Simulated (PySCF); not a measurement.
PySCF 2.14 output of an unrestricted MN15 calculation on a single atom or ion in aug-cc-pVDZ-X2C (9s8p6d1f, 70 functions), with scalar relativity by spin-free X2C-1e:

```
SCF conv_tol = 1e-09
number electrons alpha = 45  beta = 43
    H. S. Yu, X. He, S. L. Li, and D. G. Truhlar.,  Chem. Sci. 7, 5032-5051 (2016)
    H. S. Yu, X. He, S. L. Li, and D. G. Truhlar.,  Chem. Sci. 7, 5032-5051 (2016)
cycle= 1 E= -24995.2143518632  delta_E= 0.0133  |g|= 0.0442  |ddm|= 11.4
cycle= 2 E= -24995.2086207116  delta_E= 0.00573  |g|= 0.0395  |ddm|= 39.7
cycle= 3 E= -24995.2220684477  delta_E= -0.0134  |g|= 0.0282  |ddm|= 19.1
cycle= 4 E= -24995.2296564251  delta_E= -0.00759  |g|= 0.0197  |ddm|= 11.6
cycle= 5 E= -24995.2297240264  delta_E= -6.76e-05  |g|= 0.0354  |ddm|= 12.7
cycle= 6 E= -24995.2285946327  delta_E= 0.00113  |g|= 0.0222  |ddm|= 13.6
cycle= 7 E= -24995.2273082854  delta_E= 0.00129  |g|= 0.0238  |ddm|=  2.1
cycle= 8 E= -24995.233196965  delta_E= -0.00589  |g|= 0.0109  |ddm|= 14.4
cycle= 9 E= -24995.2333753178  delta_E= -0.000178  |g|= 0.00868  |ddm|= 0.315
cycle= 10 E= -24995.2337155201  delta_E= -0.00034  |g|= 0.000648  |ddm|= 1.36
cycle= 11 E= -24995.2337180585  delta_E= -2.54e-06  |g|= 0.000212  |ddm|= 0.201
cycle= 12 E= -24995.2337182259  delta_E= -1.67e-07  |g|= 1.59e-05  |ddm|= 0.0304
cycle= 13 E= -24995.233718098  delta_E= 1.28e-07  |g|= 0.00016  |ddm|= 0.0359
cycle= 14 E= -24995.2337182093  delta_E= -1.11e-07  |g|= 5.77e-05  |ddm|= 0.0197
cycle= 15 E= -24995.233718225  delta_E= -1.57e-08  |g|= 2.03e-05  |ddm|= 0.0162
cycle= 16 E= -24995.2337182267  delta_E= -1.71e-09  |g|= 7.81e-06  |ddm|= 0.00239
cycle= 17 E= -24995.2337182268  delta_E= -1.27e-10  |g|= 5.66e-06  |ddm|= 0.000399
converged SCF energy = -24995.2337182268  <S^2> = 2.0004774  2S+1 = 3.0003182
```

The run itself started from symmetry-adapted Hartree-Fock orbitals and held the occupation by maximum overlap, on a logarithmic radial grid, so the iterations belong to that start.

Which element, charge and spin multiplicity is this?

Ra (radium, neutral), multiplicity 3; the state was [Rn] 7s1 8s1, high-spin 3S determinant (an excited configuration).

Spin-orbit coupling, which splits the p, d and f shells strongly at this Z, is absent. The outer electron is Rydberg-like, and this basis confines it to a smaller radius and binds it less than a complete one would.
